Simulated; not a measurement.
The gradient vanishes at this geometry of [SiFCl2]+.

```xyz
4

Si    -0.0372     0.0000     0.0565
F     -0.8934     0.0000     1.3553
Cl    -0.9738     0.0000    -1.6548
Cl     1.9045     0.0000     0.2429
```
Charge +1, spin multiplicity 1.

Minimum or saddle, according to PBE-D3(BJ)/def2-TZVP, restricted?

Minimum. Vibrational wavenumbers (cm⁻¹): 182, 249, 260, 508, 765, 1017. The finite-difference Hessian keeps the D3 coordination weights fixed.
